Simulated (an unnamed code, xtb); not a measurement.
## Relative energy of two isomers of C4H7BrGe

Structure X is `BrC1=C[CH2][GeH2][CH2]1`, a singlet and structure Y is `C=[CH][GeH]([Br])[CH]=C`, a singlet. Both are isolated molecules in the gas phase, relaxed with PBE-D3(BJ)/def2-SVP; the shapes shown needn't be the lowest conformers.

X (Å):

```yaml
atoms:
  - { symbol: C, position_ang: [-1.5965, -1.3461, -1.6846] }
  - { symbol: C, position_ang: [-2.3743, -0.9092, -0.6665] }
  - { symbol: C, position_ang: [-1.8171, 0.0944, 0.3114] }
  - { symbol: C, position_ang: [-0.1860, -0.8695, -1.8856] }
  - { symbol: Br, position_ang: [-2.2655, -2.6201, -2.9487] }
  - { symbol: Ge, position_ang: [0.0318, 0.3966, -0.3624] }
  - { symbol: H, position_ang: [-3.4052, -1.2826, -0.5526] }
  - { symbol: H, position_ang: [-2.4131, 1.0320, 0.3249] }
  - { symbol: H, position_ang: [-1.8223, -0.2959, 1.3516] }
  - { symbol: H, position_ang: [1.1342, -0.0436, 0.6355] }
  - { symbol: H, position_ang: [0.2943, 1.8546, -0.8211] }
  - { symbol: H, position_ang: [-0.0582, -0.3755, -2.8710] }
  - { symbol: H, position_ang: [0.5384, -1.7093, -1.8482] }
```

Y (Å):

```xyz
13

C    -2.8523   -1.4545    0.3339
C    -1.9756   -1.5772   -0.6781
C     0.2616    0.4825   -1.7144
C    -0.7287    1.1844   -2.2963
Br    0.3438   -0.4221    1.6495
Ge   -0.1018   -1.0506   -0.5701
H    -2.5447   -1.0495    1.3138
H    -3.9082   -1.7585    0.2275
H    -2.3106   -1.9917   -1.6474
H     0.8669   -2.2258   -0.8718
H     1.3146    0.7745   -1.8743
H    -0.5237    2.0541   -2.9447
H    -1.7912    0.9251   -2.1455
```

Runs give these differences E(Y) − E(X): GFN2-xTB −0.014 eV; HF/STO-3G +0.935 eV (at GFN2-xTB geometries); r2SCAN-D4/def2-SVP −0.156 eV (at GFN2-xTB geometries).

Question: Estimate which is lower in electronic energy at CCSD(T)/def2-SVP + ΔMP2/def2-TZVPP, and by roughly how much.

Answer: The CCSD(T)/def2-SVP + ΔMP2/def2-TZVPP calculation puts structure Y lower, by 0.390 eV.

How the difference moves with the method:

```csv
level,geometry,E(Y) − E(X) (eV),departure from the last row (eV),"job, with rough time for the two"
GFN2-xTB,GFN2-xTB,−0.014,+0.376,optimisation
HF/STO-3G,GFN2-xTB,+0.935,+1.325,"single point, 0.72 s"
r2SCAN-D4/def2-SVP,GFN2-xTB,−0.156,+0.233,"single point, 4.9 s"
PBE-D3(BJ)/def2-SVP,PBE-D3(BJ)/def2-SVP,−0.112,+0.277,"optimisation, 26 s"
HF/def2-SVP,PBE-D3(BJ)/def2-SVP,−0.741,−0.351,part of the CCSD(T) run
MP2/def2-SVP,PBE-D3(BJ)/def2-SVP,−0.265,+0.125,part of the CCSD(T) run
CCSD(T)/def2-SVP,PBE-D3(BJ)/def2-SVP,−0.402,−0.012,single point
CCSD(T)/def2-SVP + ΔMP2/def2-TZVPP,PBE-D3(BJ)/def2-SVP,−0.390,,"single point, 2.2 min"
```

As drawn, Y has 1 C=C, 1 Br–Ge, 1 C–H in place of 1 C–Br, 2 C–C, 1 Ge–H. Structure X has a 5-membered ring, Y no ring.

HF/STO-3G puts the two in the other order. GFN2-xTB finds them nearly level. The largest departure from CCSD(T)/def2-SVP + ΔMP2/def2-TZVPP is that of HF/STO-3G, 1.325 eV. The last row adds to CCSD(T) the change of the MP2 difference between the two basis sets, here +0.012 eV.

With thermal terms from frequencies at re-optimised GFN2-xTB minima (ideal gas, soft modes damped towards free rotors, one conformer each, 298.15 K, 1 atm): on the last row, ΔE + ΔZPE = −0.402, ΔH = −0.351, ΔG = −0.475 eV.

The correlated steps freeze 22 core orbitals; the filled d shell of Br and Ge is correlated, in a basis made for valence electrons. Programs: unnamed code, xtb 6.7.1; the last row on 4 threads of Arm Neoverse V1 on a shared host.
